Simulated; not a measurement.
## A barrier at the coupled-cluster level

Start structure (CH5BrOSi, closed shell), relaxed at PBE0-D4/def2-TZVP:

| atom | x (Å) | y (Å) | z (Å) |
| --- | --- | --- | --- |
| Si1 | -0.4023 | 0.1671 | -0.4299 |
| Br2 | -0.3427 | -1.2877 | -2.1255 |
| O3 | 0.4834 | 1.4922 | -0.8040 |
| H4 | 0.2830 | 1.9537 | -1.6197 |
| H5 | -1.8378 | 0.5038 | -0.2708 |
| C6 | 0.3397 | -0.5922 | 1.0792 |
| H7 | 1.3784 | -0.8719 | 0.8933 |
| H8 | -0.2151 | -1.4862 | 1.3704 |
| H9 | 0.3134 | 0.1210 | 1.9072 |

The step: CH₅BrOSi ([CH3][SiH]([OH])[Br]) → CH₄OSi ([CH3][SiH][O]) + HBr; bonds formed: Br2–H4; bonds broken: Si1–Br2, O3–H4. Computed with an electronic-structure code (basis: def2-TZVPP and def2-QZVPP); correlated methods freeze the cores. Filled d shells of the heavier atoms are correlated. The def2 sets are not built for correlating such inner shells, so the correlated values are less sure here. Extrapolation: Hartree–Fock as exp(−7.88 √X), correlation as X^−2.97. Energies below are by CCSD(T) at an estimated basis limit (MP2 extrapolated from triple and quadruple zeta, plus CCSD(T) − MP2 in triple zeta).

Problem. What are the electronic barrier and the energy of the step, from the start structure to the end structure? (To be estimated.)

Solution. By the calculation: Barrier 2.758 eV; step energy 2.665 eV (uphill); reverse barrier, their difference, 0.093 eV. Barrier and step energy count from the start structure, the reverse barrier from the end structure.

The saddle point: One imaginary mode of 125i cm⁻¹.
```tsv
pair	start (Å)	saddle (Å)	end (Å)
Br2–H4	3.34	1.79	1.53
Si1–Br2	2.23	3.44	3.82
O3–H4	0.96	1.13	1.47
```

Zero-point energy (harmonic, PBE0-D4): ZPE is 1.663 eV at the start and 1.519 eV at the saddle, so the barrier goes from 2.758 to 2.615 eV.

First-order rate constant out of the start structure at 298 K by transition-state theory, with harmonic vibrational free energies alone and no tunnelling: ΔA‡ = 2.608 eV, so k = (kB T/h) exp(−ΔA‡/kB T) ≈ 10^-31 s⁻¹ (an order of magnitude at best: rotation, the number of equivalent paths and anharmonicity are left out).

No T1 diagnostic of these runs exceeds 0.015.

Labels in which every atom is bracketed show which atoms are joined, not bond orders.

For scale, one of the runs: CCSD(T)/def2-TZVPP, 222 basis functions, launched by `dft run in.yaml --threads 4 --pin off --events-out ev --progress --plain --max-ram 9574MiB`. Hardware: 4 CPU threads of an Arm Neoverse V1, shared host. Wall time 2.2 min; peak host memory 3.5 GiB.
